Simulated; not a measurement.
Born–Oppenheimer molecular dynamics of CH₉OPSi₂ (14 atoms, charge 0, multiplicity 1). It starts from a relaxed structure.

Level of theory: RKS PBE-D4/STO-3G.

```
ensemble        : NVT, Langevin thermostat
time step       : 1 fs
steps asked     : 100
set temperature : 300 K
friction        : 0.005 /fs
seed            : 494157
```

First frame:

```xyz
14
Properties=species:S:1:pos:R:3
C -1.774 0.796 -0.199
Si -0.338 -0.425 -0.345
P -0.340 -1.749 1.457
Si 1.648 0.670 -0.551
O 2.110 1.640 0.820
H -2.741 0.271 -0.125
H -1.672 1.434 0.695
H -1.823 1.460 -1.078
H -0.562 -1.208 -1.560
H 0.498 -2.710 0.828
H -1.503 -2.448 1.033
H 2.690 -0.316 -0.865
H 1.608 1.624 -1.653
H 2.188 0.933 1.573
```

(1) How far do the bonds stretch over the last three quarters of this one trajectory? (Pairs bonded in most of those frames.)

## Answers

(1) 
```
   bond  mean (Å)  spread (Å)  shortest  longest
 C1–Si2     1.886       0.016      1.86     1.92
  C1–H6     1.104       0.016      1.08     1.14
  C1–H7     1.104       0.014      1.08     1.13
  C1–H8     1.104       0.009      1.08     1.12
 Si2–P3     2.249       0.045      2.18     2.32
Si2–Si4     2.287       0.038      2.22     2.36
 Si2–H9     1.467       0.028      1.42     1.51
 P3–H10     1.427       0.015      1.39     1.46
 P3–H11     1.425       0.028      1.38     1.47
 Si4–O5     1.740       0.013      1.72     1.76
Si4–H12     1.471       0.031      1.42     1.52
Si4–H13     1.461       0.033      1.41     1.52
 O5–H14     1.038       0.017      1.01     1.07
```

Mean temperature of the second half: 194 K. The mean temperature of the second half is 35 % below the set value. A run of 0.1 ps of so small a system gives no equilibrium averages. Limits of this set-up: minimal basis.

Time of the run: 6.7 min on 1 thread of Intel(R) Xeon(R) Platinum 8259CL CPU @ 2.50GHz (Skylake/Cascade Lake) (shared host), peak memory 0.12 GiB.
